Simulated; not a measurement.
Ligand exchange: C2H5Cl + C2H10OSi2 → C2H6O + C2H9ClSi2

Species: C2H5Cl (chloroethane) `CCCl`, singlet; C2H10OSi2 `O[SiH2]CC[SiH3]`, singlet; C2H6O (ethanol) `CCO`, singlet; C2H9ClSi2 `[SiH3]CC[SiH2]Cl`, singlet. The partners trade Cl for OH: C–Cl and Si–OH bonds give way to C–OH and Si–Cl.

Shapes, held fixed at every level: PBE0-D4/def2-TZVP. Flexible molecules stand in one conformer, not always the lowest. Programs: an electronic-structure code. Electronic energies: no zero-point or thermal term.

```tsv
level	kind	ΔE (kJ/mol)	less CCSD(T)/CBS estimate
HF/def2-TZVPP	Hartree–Fock	+16.1	-3.7
r2SCAN-D4/def2-TZVPP	meta-GGA	+17.4	-2.4
B3LYP-D4/def2-TZVPP	global hybrid	+18.7	-1.1
wB97M-V/def2-TZVPP	range-separated hybrid	+16.8	-3.0
MP2/def2-TZVPP	perturbation theory	+21.3	+1.5
CCSD(T)/def2-TZVPP	coupled cluster or CI	+19.1	-0.7
CCSD(T)/CBS estimate	coupled cluster or CI	+19.8	0.0
```

The highest level, CCSD(T)/CBS estimate, gives ΔE = +19.8 kJ/mol; the levels span +16.1 to +21.3. The column of differences is taken from that level and isn't an error. No measured value is set beside it here. The CBS estimate extrapolates MP2 from def2-TZVPP and def2-QZVPP and adds CCSD(T) − MP2 in the triple-zeta set, cores frozen.

Time and hardware: 19 of the runs behind this (inputs of 8 to 15 atoms) needed 2.5 s to 2.1 min of wall time each (median 6 s), on 2 threads of AMD EPYC 7R13 or Arm Neoverse V1 (where recorded), plus one NVIDIA H100 GPU for 9 of the runs. Some hosts and some GPUs were shared with other jobs. The program was a development build.
